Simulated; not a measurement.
Values are calculated unless marked as measured or tabulated.
Correlation energies from several functionals, in hartree. Species: Fr [Rn] 7s1; Fe3+ [Ar] 3d5. Level of theory: non-relativistic Kohn-Sham, exchange-only PBE, spin-polarised, spherical densities, point nucleus (a radial shooting solver on a logarithmic mesh with Libxc functionals). Every spin shell is full or empty, so the densities are truly spherical. Functionals are evaluated on that one density, not self-consistently.

| functional | Fr | Fe3+ |
|---|---|---|
| PW92 | -9.0754 | -2.0219 |
| VWN5 | -9.1113 | -2.0322 |
| PZ | -9.0861 | -2.0099 |
| Wigner | -4.6654 | -1.1356 |
| PBE | -5.3656 | -1.0250 |
| P86 | -6.0343 | -1.1605 |
| OP (B88) | -4.6114 | -1.0187 |
| revTPSS | -5.4074 | -1.0458 |

Of two timed runs behind this, the shorter took 0.21 s of wall time and the longer 0.44 s, on one thread (processor not recorded).
